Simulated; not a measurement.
Results of a calculation; reference values are marked as such.
Cm85+, 11 electrons, occupied as [Ne] 3s1 (the NIST ground configuration). Code: a radial shooting solver on a logarithmic mesh with Libxc functionals. Model: non-relativistic Kohn-Sham, LB94 model potential, spin-polarised, spherical densities, point nucleus; open shells are filled with parallel spins first (spin-orbit coupling, left out, can overturn this in heavy ions); relativity is left out, which matters for an element this heavy.

Normalised radial functions P(r) = r R(r), r in bohr:

```
   r/bohr * 2s up (the largest magnitude, 4.14, reaches the edge; | marks zero)
 0.001237                             |    *
 0.001535                             |    *
 0.001905                             |      *
 0.002365                             |       *
 0.002935                             |        *
 0.003642                             |         *
 0.004521                             |           *
 0.005656                             |            *
 0.007019                             |             *
 0.008711                             |             *
  0.01081                             |            *
  0.01342                             |          *
  0.01665                             |     *
  0.02067                             |*
  0.02565                      *      |
  0.03184              *              |
  0.03951       *                     |
  0.04904   *                         |
  0.06086  *                          |
  0.07554      *                      |
  0.09375            *                |
   0.1164                   *         |
   0.1444                         *   |
   0.1792                            *|
   0.2224                             *
   0.2761                             *
   0.3426                             *
   0.4252                             *
```

2s up: eigenvalue -27373 eV, 1 radial node at r = 0.0211 bohr, <r> = 0.0648 bohr, 90 % of the charge inside 0.0989 bohr.

Time and hardware: the calculation behind this took 0.09 s on one thread (processor not recorded).
